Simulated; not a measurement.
Task: These are the eigenvalues of the occupied orbitals of an atom or ion with whole-number occupations (Ry). Calculated with a radial shooting solver on a logarithmic mesh with Libxc functionals: Dirac Kohn-Sham, LDA (Slater exchange, Perdew-Wang correlation), spin-unpolarised, spherical densities, finite nucleus; Fermi nuclear charge, rms radius of each element as measured or else 0.836 A^(1/3) + 0.57 fm.

| orbital | eigenvalue |
|---|---|
| 1s1/2 | -7450.116 |
| 2s1/2 | -1382.206 |
| 2p1/2 | -1332.605 |
| 2p3/2 | -1119.016 |
| 3s1/2 | -359.1987 |
| 3p1/2 | -336.4468 |
| 3p3/2 | -287.9388 |
| 3d3/2 | -250.7220 |
| 3d5/2 | -240.5936 |
| 4s1/2 | -104.8953 |
| 4p1/2 | -94.77852 |
| 4p3/2 | -82.41141 |
| 4d3/2 | -65.95193 |
| 4d5/2 | -63.63666 |
| 4f5/2 | -42.06508 |
| 4f7/2 | -41.48855 |
| 5s1/2 | -38.72040 |
| 5p1/2 | -34.79045 |
| 5p3/2 | -31.68508 |
| 5d3/2 | -25.61920 |
| 5d5/2 | -25.08904 |
| 6s1/2 | -19.55844 |

Which element is it, and in what charge state? The configuration may be excited. Open shells, if any, are shared by 2j + 1.

Result: Z = 87, francium, charge +16: Fr16+ in [Xe] 4f14 5d1 6s2. The list shows which subshells hold electrons but not how many an open one holds; the 1s level, -3725.1 hartree, gives Z - s = 86.3 by -(Z - s)^2/2, which with screening and relativity narrows Z to a few neighbours, and the depths of the outer levels then fix element, charge and occupations together.

The calculation behind this took 0.22 s of wall time on one thread (processor not recorded).
